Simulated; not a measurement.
Consider the ligand exchange at the Si–C bond: `C#CC(=O)[SiH3]` + `CC1N[SiH2]1` → `CC1[SiH2]N1[SiH3]` + `C#CC=O`.

Calculated with an electronic-structure code (gas phase, PBE0-D4/def2-TZVP geometries, no zero-point term in ΔE). CCSD(T)/CBS adds triple-zeta CCSD(T) − MP2 to the extrapolated MP2 energy (def2 sets, frozen cores). DFT in def2-TZVPP. B3LYP here is the variant with VWN-RPA as its local correlation; programs differ in this.

```
             level  ΔE (kJ/mol)
           PBE0-D4        -79.2
          B3LYP-D4        -84.4
              PBE0        -76.4
SCS-MP2/def2-TZVPP        -91.4
```

(1) What does CCSD(T)/CBS give? (Best estimate.)

Largest T1 diagnostic among the species: 0.016.

Results:

(1) Computed: -84.5 kJ/mol. The listed levels differ from it by 5.3, 0.1, 8.1, -6.9 kJ/mol.

In def2-TZVPP, CCSD(T) changes the Hartree–Fock value by +15.1 kJ/mol (the triples alone add +3.1 kJ/mol) and MP2 changes it by +9.4 kJ/mol. From PBE to PBE0 (25 % exact exchange), in def2-TZVPP and without D4, ΔE moves by −9.3 kJ/mol.

CCSD(T)/CBS has its own doubt, a few kJ/mol and more with outer-core shells, so smaller differences from it don't rank the levels.

Wall times of runs on species here (6 to 14 atoms): PBE0-D4/def2-TZVPP single point (4 runs), 3.5 to 4.2 s each; CCSD(T)/def2-TZVPP single point (4 runs), 25 s to 11 min each. They ran on 2 to 4 threads of various AMD EPYC and Arm Neoverse processors. The hosts were shared, so the times are rough. The program was a development build.
